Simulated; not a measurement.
An input meant for Cr octamethylporphyrin (C₂₈H₂₈CrN₄) (charge 0, quintet).

```yaml
crystal:
  periodic: [false, false, false]
  atoms:
    - {symbol: C, position_ang: [-2.669307, 4.980812, -0.014914]}
    - {symbol: C, position_ang: [-1.519376, 4.030174, -0.010095]}
    - {symbol: C, position_ang: [-0.168957, 4.303521, -0.011335]}
    - {symbol: C, position_ang: [0.520775, 5.626520, -0.017621]}
    - {symbol: C, position_ang: [0.509186, 3.020134, -0.005362]}
    - {symbol: C, position_ang: [1.894726, 2.857404, -0.001687]}
    - {symbol: C, position_ang: [2.583501, 1.644232, 0.003180]}
    - {symbol: N, position_ang: [1.993232, 0.403520, 0.001789]}
    - {symbol: C, position_ang: [3.019535, -0.509979, 0.004656]}
    - {symbol: C, position_ang: [2.856791, -1.895524, 0.001275]}
    - {symbol: C, position_ang: [1.643608, -2.584273, -0.002963]}
    - {symbol: N, position_ang: [0.402902, -1.993995, -0.001183]}
    - {symbol: C, position_ang: [-0.510607, -3.020285, -0.003803]}
    - {symbol: C, position_ang: [-1.896145, -2.857557, 0.000223]}
    - {symbol: C, position_ang: [-2.584923, -1.644382, 0.004839]}
    - {symbol: N, position_ang: [-1.994687, -0.403660, 0.002599]}
    - {symbol: C, position_ang: [-3.021024, 0.509832, 0.005607]}
    - {symbol: C, position_ang: [-2.858235, 1.895365, 0.001371]}
    - {symbol: C, position_ang: [-1.645028, 2.584092, -0.003758]}
    - {symbol: N, position_ang: [-0.404315, 1.993831, -0.001984]}
    - {symbol: C, position_ang: [-4.304393, -0.168336, 0.011624]}
    - {symbol: C, position_ang: [-5.627412, 0.521357, 0.017564]}
    - {symbol: C, position_ang: [-4.031007, -1.518763, 0.011133]}
    - {symbol: C, position_ang: [-4.981637, -2.668704, 0.016290]}
    - {symbol: C, position_ang: [0.167507, -4.303686, -0.009226]}
    - {symbol: C, position_ang: [-0.522252, -5.626677, -0.014649]}
    - {symbol: C, position_ang: [1.517930, -4.030361, -0.008398]}
    - {symbol: C, position_ang: [2.667873, -4.980994, -0.012678]}
    - {symbol: C, position_ang: [4.302923, 0.168152, 0.009592]}
    - {symbol: C, position_ang: [5.625924, -0.521585, 0.014962]}
    - {symbol: C, position_ang: [4.029585, 1.518582, 0.008746]}
    - {symbol: C, position_ang: [4.980254, 2.668496, 0.012898]}
    - {symbol: H, position_ang: [-2.329228, 6.026187, -0.016541]}
    - {symbol: H, position_ang: [-3.309666, 4.838892, -0.902108]}
    - {symbol: H, position_ang: [-3.313545, 4.843083, 0.870090]}
    - {symbol: H, position_ang: [1.162503, 5.754230, 0.870753]}
    - {symbol: H, position_ang: [1.171240, 5.740728, -0.901404]}
    - {symbol: H, position_ang: [-0.199012, 6.457351, -0.027533]}
    - {symbol: H, position_ang: [2.498776, 3.768092, -0.002661]}
    - {symbol: H, position_ang: [3.767475, -2.499592, 0.001723]}
    - {symbol: H, position_ang: [-2.500173, -3.768264, -0.000065]}
    - {symbol: H, position_ang: [-3.768858, 2.499523, 0.001856]}
    - {symbol: H, position_ang: [-6.458264, -0.198468, 0.019199]}
    - {symbol: H, position_ang: [-5.745196, 1.165900, 0.905245]}
    - {symbol: H, position_ang: [-5.751516, 1.169037, -0.866947]}
    - {symbol: H, position_ang: [-6.026969, -2.328660, 0.027297]}
    - {symbol: H, position_ang: [-4.850273, -3.308298, -0.873091]}
    - {symbol: H, position_ang: [-4.833401, -3.313685, 0.899042]}
    - {symbol: H, position_ang: [0.197517, -6.457528, -0.023849]}
    - {symbol: H, position_ang: [-1.172590, -5.741498, -0.898452]}
    - {symbol: H, position_ang: [-1.164134, -5.753724, 0.873708]}
    - {symbol: H, position_ang: [3.307884, -4.840043, -0.900275]}
    - {symbol: H, position_ang: [3.312443, -4.842267, 0.871929]}
    - {symbol: H, position_ang: [2.327830, -6.026384, -0.013015]}
    - {symbol: H, position_ang: [5.748888, -1.170644, -0.868688]}
    - {symbol: H, position_ang: [5.744824, -1.164749, 0.903507]}
    - {symbol: H, position_ang: [6.456804, 0.198211, 0.014452]}
    - {symbol: H, position_ang: [4.833281, 3.313227, 0.896045]}
    - {symbol: H, position_ang: [6.025594, 2.328427, 0.022324]}
    - {symbol: H, position_ang: [4.847651, 3.308332, -0.876116]}
    - {symbol: Cr, position_ang: [-0.000727, -0.000076, 0.000284]}
basis:
  gaussian: {orbitals: STO-3G}
magnetization: {spin_polarized: true, initial_magnetization: 4}
hamiltonian: {xc: {name: HF}}
correlation: {active_space: {window: {electrons: 3, orbitals: 2}}}
```

```sh
$ dft run in.yaml --threads 2 --pin off --events-out ev --progress --plain --max-ram 22528MiB --backend cuda --devices 0, --max-vram 18GiB
```

It prints (some lines left out):

```
Error: invalid value for `correlation.active_space`: it starts from restricted Hartree–Fock orbitals; set hamiltonian.xc: hf without magnetization.spin_polarized
```

The run behind this (61 atoms in its input) lasted 0.05 s of wall time on one NVIDIA H100 GPU, with 2 threads of AMD EPYC 7R13. The host and GPU were shared, and the program was a development build.
